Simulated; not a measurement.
Wavefunction ladder for CH7AlOSi (`C[SiH2][AlH][OH]`)

```xyz
11

C     0.591   -1.544    0.758
Si    1.061   -0.048   -0.280
Al   -0.806    1.485   -0.689
O    -2.267    1.068    0.078
H    -0.187   -2.128    0.261
H     0.202   -1.232    1.729
H     1.454   -2.192    0.924
H     2.168    0.700    0.392
H     1.625   -0.501   -1.589
H    -0.774    2.803   -1.583
H    -3.065    1.588   -0.001
```

The species carries charge 0 and has multiplicity 1. All single points use the PBE0-D4/def2-TZVP geometry. It is one conformer, not always the lowest. Frozen core, restricted reference. CBS rows extrapolate triple and quadruple zeta; past MP2 they add the triple-zeta difference.

```
     basis     HF (Eh)  MP2 corr.  CCSD corr.       (T)  CCSD(T) total
  def2-SVP  -647.45192   -0.49916           ?  -0.01327              ?
def2-TZVPP           ?   -0.62786    -0.67560         ?              ?
def2-QZVPP  -647.80514   -0.67433           –         –              –
 CBS(def2)  -647.80815   -0.70876           ?     as TZ              ?
```

(1) Fill in the withheld values. (Estimate.)

Answers

(1) The calculation gave: def2-SVP CCSD corr.: -0.55204; def2-SVP CCSD(T) total: -648.01723; def2-TZVPP HF (Eh): -647.78327; def2-TZVPP (T): -0.02361; def2-TZVPP CCSD(T) total: -648.48248; CBS(def2) CCSD corr.: -0.75650; CBS(def2) CCSD(T) total: -648.58826.

Wall-clock times of runs on this molecule (11 atoms): PBE0-D4/def2-SVP single point, 1.2 s; PBE0-D4/def2-TZVPP single point, 3.2 s; PBE0-D4/def2-QZVPP single point, 10 s; MP2/def2-QZVPP single point, 22 s; PBE0-D4/def2-TZVP vibrational analysis, 2.4 min; CCSD(T)/def2-TZVPP single point, 3.8 min. They ran on 2 threads of Intel Xeon Platinum 8488C. The hosts were shared, and the program was a development build.
